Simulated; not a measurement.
A made-up structure of CH3BOSi, closed shell:

```json
{"atom": "B1", "x (Å)": "-1.0077", "y (Å)": "1.1224", "z (Å)": "0.5734"}
{"atom": "O2", "x (Å)": "0.2648", "y (Å)": "0.6951", "z (Å)": "0.8114"}
{"atom": "Si3", "x (Å)": "1.1975", "y (Å)": "-0.5009", "z (Å)": "0.2037"}
{"atom": "C4", "x (Å)": "1.0219", "y (Å)": "-1.5664", "z (Å)": "-1.0513"}
{"atom": "H5", "x (Å)": "2.4480", "y (Å)": "-1.1371", "z (Å)": "0.4225"}
{"atom": "H6", "x (Å)": "-1.3863", "y (Å)": "2.0694", "z (Å)": "1.1974"}
{"atom": "H7", "x (Å)": "1.5934", "y (Å)": "-2.3667", "z (Å)": "-1.5040"}
```

It is relaxed with PBE-D4/def2-SVP and then PBE0-D4/def2-TZVP. Atoms count as bonded within 1.22 times the sum of their covalent radii (H–H: 0.88 Å). The end point is not checked to be a true minimum.

(1) Does its bonding change? (A judgement: the text doesn't fix the answer.)

Answers

(1) Computed: Yes. Formed: B1–Si3, B1–C4; broken: none.

Where it ends: The first stage lowers the energy by 5.58 eV in 22 steps. It ends as CH₃BOSi ([CH]1[BH]2[O][SiH]12):
B1  (-0.266, 0.314, 0.104)
O2  (0.672, 0.710, 1.155)
Si3  (1.584, -0.492, 0.496)
C4  (0.397, -0.835, -0.667)
H5  (2.920, -0.799, 1.071)
H6  (-1.311, 0.875, -0.004)
H7  (0.136, -1.458, -1.502)
(Å)

Labels in which every atom is bracketed show which atoms are joined, not bond orders.

For scale, one of the runs: PBE0-D4/def2-TZVP relaxation, 148 basis functions, launched by `dft run in.yaml --threads 2 --pin off --events-out ev --progress --plain --max-ram 4352MiB`. The run took about 28 s on 2 CPU threads of an Arm Neoverse V1 (shared host).
